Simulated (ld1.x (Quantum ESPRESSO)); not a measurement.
I: TM pseudisation with LDA (PZ), non-relativistic reference atom.

Input for ld1.x (Quantum ESPRESSO) 7.5:

```
&input
   title='I', zed=53., rel=0, dft='PZ', iswitch=3,
   config='[Kr] 4d10 5s2 5p5 5d-2',
   nld=3, rlderiv=1.70, eminld=-3.0, emaxld=5.0, deld=0.02
 /
 &inputp
   pseudotype=2, tm=.true., lloc=2,
   nlcc=.false.,
   file_pseudopw='I.UPF', file_wfcaegen='ae.wfc', file_wfcncgen='nc.wfc', file_beta='beta', file_chi='chi'
 /
3
5S  1  0   2.00   0.00  1.55  1.55  0.0
5P  2  1   5.00   0.00  1.50  1.50  0.0
5D  3  2  -2.00   0.15  1.35  1.35  0.0
 &test
   configts(1)='5s2 5p5'
 /
```

Command:

```bash
ld1.x < I.in > I.out
```

Resulting log (shortened: banner, matrices, multipoles, cross overlaps and the repeated all-electron block are left out):

```
Program LD1 v.7.5
     --------------------------- All-electron run ----------------------------

     I

     atomic number is 53.00
     dft =PZ   lsd =0 sic =0 latt =0  beta=0.20 tr2=1.0E-14
     Exchange-correlation= PZ
                           (   1   1   0   0   0   0   0)
     mesh =1247 r(mesh) =  99.95380 a.u. xmin = -7.00 dx = 0.01250
     1 Ry =  13.60569312 eV

     n l     nl                  e(Ry)          e(Ha)          e(eV)
     1 0     1S 1( 2.00)     -2323.5761     -1161.7881    -31613.8636
     2 0     2S 1( 2.00)      -350.1488      -175.0744     -4764.0170
     2 1     2P 1( 6.00)      -329.2089      -164.6044     -4479.1148
     3 0     3S 1( 2.00)       -70.4871       -35.2436      -959.0260
     3 1     3P 1( 6.00)       -61.6626       -30.8313      -838.9628
     4 0     4S 1( 2.00)       -12.2311        -6.1156      -166.4128
     4 1     4P 1( 6.00)        -9.1445        -4.5723      -124.4174
     3 2     3D 1(10.00)       -45.2019       -22.6010      -615.0034
     4 2     4D 1(10.00)        -3.8758        -1.9379       -52.7325
     5 0     5S 1( 2.00)        -1.1928        -0.5964       -16.2283
     5 1     5P 1( 5.00)        -0.5362        -0.2681        -7.2948

     final scf error:  5.7E-15 reached in  37 iterations

     Etot =  -13829.503755 Ry,   -6914.751877 Ha, -188159.984128 eV

     Ekin =   13822.217319 Ry,    6911.108660 Ha,  188060.847122 eV
     Encl =  -32842.516688 Ry,  -16421.258344 Ha, -446845.203444 eV
     Eh   =    5531.976741 Ry,    2765.988371 Ha,   75266.377903 eV
     Exc  =    -341.181127 Ry,    -170.590563 Ha,   -4642.005710 eV

     normalization and overlap integrals

     s(1S/1S) =  1.000000  <r> =   0.0287  <r2> =    0.0011  r(max) =   0.0191
     s(2S/2S) =  1.000000  <r> =   0.1236  <r2> =    0.0179  r(max) =   0.1046
     s(2P/2P) =  1.000000  <r> =   0.1052  <r2> =    0.0134  r(max) =   0.0825
     s(3S/3S) =  1.000000  <r> =   0.3284  <r2> =    0.1230  r(max) =   0.2989
     s(3P/3P) =  1.000000  <r> =   0.3187  <r2> =    0.1176  r(max) =   0.2843
     s(4S/4S) =  1.000000  <r> =   0.7704  <r2> =    0.6706  r(max) =   0.7080
     s(4P/4P) =  1.000000  <r> =   0.8052  <r2> =    0.7388  r(max) =   0.7259
     s(3D/3D) =  1.000000  <r> =   0.2891  <r2> =    0.0988  r(max) =   0.2327
     s(4D/4D) =  1.000000  <r> =   0.9156  <r2> =    0.9814  r(max) =   0.7728
     s(5S/5S) =  1.000000  <r> =   2.0417  <r2> =    4.7305  r(max) =   1.7633
     s(5P/5P) =  1.000000  <r> =   2.4870  <r2> =    7.1503  r(max) =   2.0487

     ------------------------ End of All-electron run ------------------------

     --------------------- Generating NC pseudopotential ---------------------

      Generating local pot.: lloc=2, matching radius rcloc =   1.3500

      Wfc   5S  rcut= 1.537  Using Troullier-Martins method

      Wfc   5P  rcut= 1.499  Using Troullier-Martins method

     ------------------- End of pseudopotential generation -------------------

     Computing logarithmic derivative in   1.70912
     Computing logarithmic derivative in   1.70912
     Computing the partial wave expansion
     R is outside the sphere for l=    0 j= 0.00
     R is outside the sphere for l=    1 j= 0.00
       no projector for channel:   2

     ---------------------- Testing the pseudopotential ----------------------

     I

     atomic number is 53.00   valence charge is  7.00
     dft =PZ   lsd =0 sic =0 latt =0  beta=0.20 tr2=1.0E-14
     mesh =1247 r(mesh) =  99.95380 xmin = -7.00 dx = 0.01250

     n l     nl             e AE (Ry)        e PS (Ry)    De AE-PS (Ry)
     1 0     5S   1( 2.00)       -1.19276       -1.19276       -0.00000
     2 1     5P   1( 5.00)       -0.53616       -0.53616       -0.00000

     eps = 3.4E-17  iter =  4

     Etot =  -13829.503755 Ry,   -6914.751877 Ha, -188159.984128 eV
     Etotps =   -22.524948 Ry,     -11.262474 Ha,    -306.467534 eV

     Ekin =       7.154275 Ry,       3.577137 Ha,      97.338868 eV
     Encl =      41.176582 Ry,      20.588291 Ha,     560.235944 eV
     Ehrt =      18.737590 Ry,       9.368795 Ha,     254.937895 eV
     Ecxc =      -4.202040 Ry,      -2.101020 Ha,     -57.171662 eV
     Epseu=     -85.391356 Ry,     -42.695678 Ha,   -1161.808580 eV

     ---------------------- End of pseudopotential test ----------------------
```

Note: ghost states, extra bound levels that the all-electron valence spectrum of the same l lacks: s at -2351.5 eV, p at -1272.6 eV. A true bound ghost makes a file unfit for plane-wave use.

Generation and configuration tests took about 1.4 s on one core of a shared server CPU.

Transferability test of the new file with ld1.x, input:

```
&input
   title='I', zed=53., rel=0, dft='PZ', iswitch=2,
   config='[Kr] 4d10 5s2 5p5 5d-2'
 /
 &test
   file_pseudo='I.UPF', nconf=10,
   configts(1)='5s2 5p5',
   configts(2)='5s2 5p4',
   configts(3)='5s2 5p3',
   configts(4)='5s2 5p2',
   configts(5)='5s2 5p1',
   configts(6)='5s1 5p6',
   configts(7)='5s2 5p5.3',
   configts(8)='5s2 5p4.5',
   configts(9)='5s2 5p5', lsdts(9)=1,
   configts(10)='5s2 5p4', lsdts(10)=1
 /
```

```bash
ld1.x < I.test.in > I.test.out
```

Pseudopotential blocks of its output, shortened (energy terms left out; the distinct warnings before each block abridged to one line each):

```
     ---------------------- Testing the pseudopotential ----------------------

     n l     nl             e AE (Ry)        e PS (Ry)    De AE-PS (Ry)
     1 0     5S   1( 2.00)       -1.19276       -1.19276       -0.00000
     2 1     5P   1( 5.00)       -0.53616       -0.53616       -0.00000

     eps = 3.9E-17  iter =  4

     Etot =  -13829.503755 Ry,   -6914.751877 Ha, -188159.984129 eV
     Etotps =   -22.524948 Ry,     -11.262474 Ha,    -306.467534 eV

     ---------------------- End of pseudopotential test ----------------------

          ---------------------- Testing the pseudopotential ----------------------

     n l     nl             e AE (Ry)        e PS (Ry)    De AE-PS (Ry)
     1 0     5S   1( 2.00)       -1.83430       -1.83314       -0.00116
     2 1     5P   1( 4.00)       -1.14169       -1.14082       -0.00087

     eps = 4.0E-16  iter =  9

     Etot =  -13828.670875 Ry,   -6914.335437 Ha, -188148.652222 eV
     Etotps =   -21.692448 Ry,     -10.846224 Ha,    -295.140792 eV
     dEtot_ae =       0.832880 Ry
     dEtot_ps =       0.832500 Ry,   Delta E=       0.000380 Ry

     ---------------------- End of pseudopotential test ----------------------

          ---------------------- Testing the pseudopotential ----------------------

     n l     nl             e AE (Ry)        e PS (Ry)    De AE-PS (Ry)
     1 0     5S   1( 2.00)       -2.54130       -2.53789       -0.00341
     2 1     5P   1( 3.00)       -1.81088       -1.80838       -0.00249

     eps = 1.8E-15  iter =  9

     Etot =  -13827.199275 Ry,   -6913.599637 Ha, -188128.630083 eV
     Etotps =   -20.222458 Ry,     -10.111229 Ha,    -275.140562 eV
     dEtot_ae =       2.304480 Ry
     dEtot_ps =       2.302490 Ry,   Delta E=       0.001990 Ry

     ---------------------- End of pseudopotential test ----------------------

          ---------------------- Testing the pseudopotential ----------------------

     n l     nl             e AE (Ry)        e PS (Ry)    De AE-PS (Ry)
     1 0     5S   1( 2.00)       -3.29999       -3.29282       -0.00717  !
     2 1     5P   1( 2.00)       -2.53081       -2.52572       -0.00510  !

     eps = 3.7E-15  iter =  9

     Etot =  -13825.032253 Ry,   -6912.516126 Ha, -188099.146244 eV
     Etotps =   -18.059130 Ry,      -9.029565 Ha,    -245.706977 eV
     dEtot_ae =       4.471502 Ry
     dEtot_ps =       4.465819 Ry,   Delta E=       0.005684 Ry

     ---------------------- End of pseudopotential test ----------------------

          ---------------------- Testing the pseudopotential ----------------------

     n l     nl             e AE (Ry)        e PS (Ry)    De AE-PS (Ry)
     1 0     5S   1( 2.00)       -4.10095       -4.08748       -0.01348  !
     2 1     5P   1( 1.00)       -3.29225       -3.28279       -0.00946  !

     eps = 1.1E-15  iter =  9

     Etot =  -13822.123823 Ry,   -6911.061912 Ha, -188059.575048 eV
     Etotps =   -15.157769 Ry,      -7.578884 Ha,    -206.231951 eV
     dEtot_ae =       7.379931 Ry
     dEtot_ps =       7.367179 Ry,   Delta E=       0.012752 Ry

     ---------------------- End of pseudopotential test ----------------------

          ---------------------- Testing the pseudopotential ----------------------

     n l     nl             e AE (Ry)        e PS (Ry)    De AE-PS (Ry)
     1 0     5S   1( 1.00)       -1.23670       -1.23473       -0.00197
     2 1     5P   1( 6.00)       -0.56976       -0.56949       -0.00027

     eps = 7.5E-15  iter = 10

     Etot =  -13828.841944 Ry,   -6914.420972 Ha, -188150.979738 eV
     Etotps =   -21.863953 Ry,     -10.931977 Ha,    -297.474235 eV
     dEtot_ae =       0.661811 Ry
     dEtot_ps =       0.660995 Ry,   Delta E=       0.000815 Ry

     ---------------------- End of pseudopotential test ----------------------

          BEWARE! Errors in PS-KS equations
     ---------------------- Testing the pseudopotential ----------------------

     n l     nl             e AE (Ry)        e PS (Ry)    De AE-PS (Ry)
     1 0     5S   1( 2.00)       -1.01647       -1.01664        0.00017
     2 1     5P   1( 5.30)       -0.37002       -0.37015        0.00013

     eps = 4.3E-15  iter =  7

     Etot =  -13829.639471 Ry,   -6914.819736 Ha, -188161.830649 eV
     Etotps =   -22.660689 Ry,     -11.330345 Ha,    -308.314386 eV
     dEtot_ae =      -0.135717 Ry
     dEtot_ps =      -0.135741 Ry,   Delta E=       0.000024 Ry

     ---------------------- End of pseudopotential test ----------------------

          ---------------------- Testing the pseudopotential ----------------------

     n l     nl             e AE (Ry)        e PS (Ry)    De AE-PS (Ry)
     1 0     5S   1( 2.00)       -1.50415       -1.50369       -0.00046
     2 1     5P   1( 4.50)       -0.82987       -0.82952       -0.00035

     eps = 4.6E-15  iter =  7

     Etot =  -13829.163061 Ry,   -6914.581531 Ha, -188155.348758 eV
     Etotps =   -22.184338 Ry,     -11.092169 Ha,    -301.833300 eV
     dEtot_ae =       0.340693 Ry
     dEtot_ps =       0.340610 Ry,   Delta E=       0.000084 Ry

     ---------------------- End of pseudopotential test ----------------------

          ---------------------- Testing the pseudopotential ----------------------

     n l     nl             e AE (Ry)        e PS (Ry)    De AE-PS (Ry)
     1 0     5S   1( 1.00)       -1.20990       -1.21433        0.00443
     2 1     5P   1( 3.00)       -0.55252       -0.55518        0.00266
     1 0     5S   2( 1.00)       -1.17281       -1.16727       -0.00554  !
     2 1     5P   2( 2.00)       -0.51724       -0.51385       -0.00339

     eps = 6.0E-15  iter =  9

     Etot =  -13829.512563 Ry,   -6914.756281 Ha, -188160.103970 eV
     Etotps =   -22.535268 Ry,     -11.267634 Ha,    -306.607943 eV
     dEtot_ae =      -0.008808 Ry
     dEtot_ps =      -0.010320 Ry,   Delta E=       0.001512 Ry

     ---------------------- End of pseudopotential test ----------------------

          ---------------------- Testing the pseudopotential ----------------------

     n l     nl             e AE (Ry)        e PS (Ry)    De AE-PS (Ry)
     1 0     5S   1( 1.00)       -1.87033       -1.87823        0.00790  !
     2 1     5P   1( 3.00)       -1.17703       -1.18198        0.00494
     1 0     5S   2( 1.00)       -1.78600       -1.76978       -0.01622  !
     2 1     5P   2( 1.00)       -1.09452       -1.08348       -0.01105  !

     eps = 7.7E-15  iter = 11

     Etot =  -13828.711776 Ry,   -6914.355888 Ha, -188149.208709 eV
     Etotps =   -21.741244 Ry,     -10.870622 Ha,    -295.804691 eV
     dEtot_ae =       0.791979 Ry
     dEtot_ps =       0.783704 Ry,   Delta E=       0.008274 Ry

     ---------------------- End of pseudopotential test ----------------------
```
